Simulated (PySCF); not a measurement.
# Po⁺ (polonium, charge +1) across methods

[Xe] 4f14 5d10 6s1 6p4, high-spin 4P determinant (an excited configuration). All numbers are calculated (PySCF 2.14, the spin-free X2C one-electron Hamiltonian (Gaussian nucleus), in ANO-RCC-VTZP).

```tsv
method	E (hartree)	mean ε 6s α (eV)	mean ε 6p α (eV)	mean ε 6p β (eV)	Σ⟨r²⟩ (bohr²)	⟨S²⟩
M06-2X	-22198.56	-31.824	-17.339	-13.853	64.17	3.767
PBE0	-22196.01	-28.838	-15.830	-13.459	64.39	3.755
LDA	-22183.03	-26.921	-14.687	-12.960	64.32	3.752
PBE	-22196.34	-26.707	-14.576	-12.731	64.44	3.754
r2SCAN0	-22195.94	-29.563	-16.191	-13.462	64.38	3.760
UHF	-22189.93527	-34.327	-18.893	-14.423	65.29	3.768
r2SCAN	-22196.23	-27.662	-15.067	-12.744	64.37	3.759
```

**Question.** Estimate the same row for TPSSh.

**Answer.** E (hartree) = -22195.36; mean ε 6s α (eV) = -27.657; mean ε 6p α (eV) = -15.142; mean ε 6p β (eV) = -12.990; Σ⟨r²⟩ (bohr²) = 64.42; ⟨S²⟩ = 3.755.

Spin-orbit coupling is strong in this species (close to jj coupling), so the high-spin LS determinant is a model state, not a physical level.
